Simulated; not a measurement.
`OB([SiH3])CF` + `[OH][Cd][OH]` → `OBCF` + `[OH][Cd][O][SiH3]`  (redistribution)

Calculated with an electronic-structure code (gas phase, PBE0-D4/def2-TZVP geometries, no zero-point term in ΔE). CCSD(T)/CBS is the MP2 limit (def2-TZVPP, def2-QZVPP) plus CCSD(T) − MP2 in def2-TZVPP, frozen cores. Functionals use def2-TZVPP. B3LYP here is the variant with VWN-RPA as its local correlation; programs differ in this. Elements past krypton have def2 core potentials. For Cd outer-core shells are correlated without core-valence functions, which leaves a few kJ/mol of doubt a bond. One conformer a species, not always the lowest.

`OB([SiH3])CF`:

```xyz
11

O     1.269   -1.366   -0.258
B     0.343   -0.432    0.068
Si   -0.343    0.965   -1.245
C    -0.183   -0.489    1.551
F    -1.139    0.490    1.805
H     1.579   -1.314   -1.166
H    -1.809    0.831   -1.459
H    -0.058    2.344   -0.764
H     0.333    0.789   -2.566
H     0.641   -0.351    2.263
H    -0.631   -1.467    1.772
```

`[OH][Cd][OH]`:

Cartesian coordinates in Å:
```
O 1.564 0.020 1.204
Cd 0.127 0.003 -0.125
O -1.184 -0.011 -1.579
H 1.387 0.628 1.925
H -1.893 -0.640 -1.426
```

`OBCF`:

```xyz
8

O     0.021    0.674    1.463
B     0.220   -0.264    0.510
C    -0.242    0.099   -0.948
F     0.006   -0.922   -1.856
H     0.319    0.406    2.334
H     0.725   -1.321    0.772
H     0.269    1.004   -1.304
H    -1.317    0.323   -0.971
```

`[OH][Cd][O][SiH3]`:

Cartesian coordinates in Å:
```
O -3.381 0.100 0.729
Cd -1.488 0.391 0.348
O 0.396 0.834 0.092
Si 1.738 -0.023 -0.223
H -3.821 -0.398 0.037
H 2.043 -1.007 0.860
H 1.619 -0.802 -1.493
H 2.893 0.905 -0.351
```

Problem. Is it downhill or uphill in electronic energy at CCSD(T)/CBS, and by how much? (Best estimate.)

Solution. The program gave: Downhill: ΔE = -29.8 kcal/mol.

Problem. What do these levels give: r2SCAN-D4, B3LYP-D4, ωB97M-V, B2PLYP, PBE, r2SCAN, B3LYP, CCSD(T)/def2-TZVPP, MP2/def2-QZVPP, HF/CBS(def2), MP2/CBS(def2), CCSD/CBS(def2)? (An estimate is asked.)

Solution. The program gave: r2SCAN-D4 -28.3, B3LYP-D4 -29.6, ωB97M-V -30.5, B2PLYP -31.5, PBE -23.8, r2SCAN -28.5, B3LYP -30.1, CCSD(T)/def2-TZVPP -30.8, MP2/def2-QZVPP -32.1, HF/CBS(def2) -39.0, MP2/CBS(def2) -31.6, CCSD/CBS(def2) -30.9 kcal/mol.

Largest T1 diagnostic among the species: 0.017.

From PBE to PBE0 (25 % exact exchange), in def2-TZVPP and without D4, ΔE moves by −3.1 kcal/mol. In def2-TZVPP, CCSD(T) changes the Hartree–Fock value by +8.0 kcal/mol (the triples alone add +1.0 kcal/mol) and MP2 changes it by +6.2 kcal/mol.

Wall times of runs on species here (5 to 11 atoms): PBE0-D4/def2-TZVPP single point (4 runs), 0.5 to 2.4 s each; r2SCAN-D4/def2-TZVPP single point (4 runs), 0.9 to 4.7 s each; B97M-V/def2-TZVPP single point (3 runs), 1.4 to 8.5 s each; MP2/def2-QZVPP single point (4 runs), 1.9 to 17 s each; PBE0-D4/def2-TZVP relaxation (4 runs), 12 to 83 s each; CCSD(T)/def2-TZVPP single point (4 runs), 11 s to 3.5 min each. They ran on 2 to 4 threads of various AMD EPYC and Arm Neoverse processors. The hosts were shared with other jobs. The program was a development build.
